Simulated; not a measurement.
Species: BI$_{3}$, charge 0, singlet. BI3 (SMILES IB(I)I).
B3LYP-D3(BJ)/def2-TZVP minimum from the program:
```xyz
4

B      0.0000     0.0000     0.0000
I      1.9984    -0.3268    -0.6449
I     -0.6995    -0.9035     1.7918
I     -1.2989     1.2304    -1.1469
```
Charge 0, spin multiplicity 1.

Atomisation energy term by term, kcal/mol (programs: the program). Radicals and triplets start from unrestricted determinants; spin-orbit coupling is neglected. Correlated methods leave the cores frozen (noble-gas shells, and filled d and f shells in the p block). Past Kr the def2 sets carry scalar-relativistic core potentials. CBS(X,Y): correlation extrapolated as X^-3, Hartree-Fock from the larger set. A bracket is a step between two methods taken in the basis named. Where a partner has so few electrons that a lower coupled-cluster level is exact, that level stands in. Spin-orbit terms, left out, reach several kcal/mol per atom for Br and I, and more for heavier atoms; here each of the three free I atoms contributes, and including them would lower D0.

```csv
term,basis,kcal/mol
Hartree-Fock,def2-QZVPP,148.47
CCSD correlation,"CBS(def2-TZVPP,def2-QZVPP)",65.08
(T),"CBS(def2-TZVPP,def2-QZVPP)",10.77
CCSDT(Q) - CCSD(T),def2-SVP,0.40
minus zero-point energy,"B3LYP-D3(BJ)/def2-TZVP, harmonic",-3.02
sum: D0,,221.7
```
